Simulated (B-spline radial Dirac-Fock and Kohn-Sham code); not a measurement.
Calculated with an atomic code on a B-spline grid, using Dirac-Fock densities.

Question: This computed X-ray form factor belongs to an atom or ion in its tabulated ground configuration. Which?

| sin θ/λ (Å⁻¹) | f₀ |
| --- | --- |
| 0.05 | 11.963 |
| 0.15 | 11.677 |
| 0.7 | 7.954 |
| 1 | 6.281 |
| 1.1 | 5.802 |
| 1.8 | 3.146 |
| 3 | 1.464 |
| 5 | 0.923 |
| 6 | 0.732 |

Answer: Cr¹²⁺, with 12 electrons in [Ne] 3s2. f₀ tends to the number of electrons as s goes to zero, which the first rows give only roughly, and the rate of fall reflects the nuclear charge, 24.

Question: This computed X-ray form factor belongs to an atom or ion in its tabulated ground configuration. Which?

```tsv
sin θ/λ (Å⁻¹)	f₀
0.15	79.241
0.25	70.850
0.35	63.435
0.5	54.295
0.7	44.714
1.1	31.769
1.2	29.385
3	11.981
3.5	10.126
```

Answer: Th⁺, with 89 electrons in [Rn] 6d1 7s2. f₀ tends to the number of electrons as s goes to zero, which the first rows give only roughly, and the rate of fall reflects the nuclear charge, 90.

Question: This computed X-ray form factor belongs to an atom or ion in its tabulated ground configuration. Which?

```csv
sin θ/λ (Å⁻¹),f₀
0.1,57.724
0.13,57.535
0.23,56.562
0.28,55.887
0.51,51.406
0.63,48.381
1.71,22.169
3.84,9.967
5.74,5.745
```

Answer: Cm³⁸⁺, with 58 electrons in [Kr] 4d10 4f12. f₀ tends to the number of electrons as s goes to zero, which the first rows give only roughly, and the rate of fall reflects the nuclear charge, 96.

Question: This computed X-ray form factor belongs to an atom or ion in its tabulated ground configuration. Which?

```
sin θ/λ (Å⁻¹)     f₀
          0.1  8.301
          0.8  1.734
          1.1  1.398
          1.2  1.324
          1.6  1.055
          2.5  0.564
          3.5  0.270
            4  0.190
            5  0.099
```

Answer: F, with 9 electrons in [He] 2s2 2p5. f₀ tends to the number of electrons as s goes to zero, which the first rows give only roughly, and the rate of fall reflects the nuclear charge, 9.

Question: This computed X-ray form factor belongs to an atom or ion in its tabulated ground configuration. Which?

| sin θ/λ (Å⁻¹) | f₀ |
| --- | --- |
| 0.12 | 14.732 |
| 0.22 | 14.135 |
| 0.27 | 13.735 |
| 0.42 | 12.275 |
| 0.79 | 8.704 |
| 1.21 | 6.393 |
| 1.86 | 4.293 |
| 2.84 | 2.202 |
| 4.34 | 1.252 |

Answer: Cu¹⁴⁺, with 15 electrons in [Ne] 3s2 3p3. f₀ tends to the number of electrons as s goes to zero, which the first rows give only roughly, and the rate of fall reflects the nuclear charge, 29.
